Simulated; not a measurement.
Results of a calculation; reference values are marked as such.
Lr70+, 33 electrons, occupied as [Ar] 3d10 4s2 4p3. Level of theory: scalar-relativistic Kohn-Sham, PBE, spin-unpolarised, spherical densities, point nucleus (a radial shooting solver on a logarithmic mesh with Libxc functionals).

Radial electron density D(r) = 4 pi r^2 rho(r):

r (bohr)   D(r) (e/bohr)
0.0006167          24.25
0.0006953          27.92
0.000784           32.09
0.0008839          36.78
0.0009887          41.68
0.001115           47.51
0.001257           53.96
0.001406           60.57
0.001585           68.25
0.001787           76.54
0.002015           85.35
0.002254           93.97
0.002541           103.5
0.002865           113.0
0.003205           121.8
0.003613           130.8
0.004074           138.9
0.004593           145.8
0.005138           150.8
0.005793           154.2
0.006531           155.5
0.007306           154.7
0.008237           151.7
0.009287           147.1
0.01047            141.6
0.01171            136.7
0.01321            133.0
0.01489            132.2
0.01665            135.2
0.01878            143.0
0.02117            155.3
0.02387            170.6
0.0267             185.3
0.0301             198.2
0.03394            204.8
0.03796            203.4
0.0428             193.6
0.04826            177.9
0.05441            161.8
0.06086            151.7
0.06862            150.3
0.07737            158.9
0.08654            171.5
0.09758            181.4
0.11               179.2
0.124              161.1
0.1387             132.9
0.1564             99.21
0.1764             71.07
0.1973             53.83
0.2224             43.27
0.2508             35.76
0.2828             27.38
0.3163             18.58
0.3566             10.12
0.4021             4.394
0.4497             1.607
0.5071            0.4179
0.5717           0.07994
0.6446           0.01088
0.721           0.001204

D(r) has 3 maxima, at r = 0.00658, 0.0350, 0.102 bohr, and minima at 0.0144, 0.0654 bohr, inside which lie 1.82, 10.68 electrons.

The run behind this needed 0.1 s of wall time on one thread (processor not recorded).
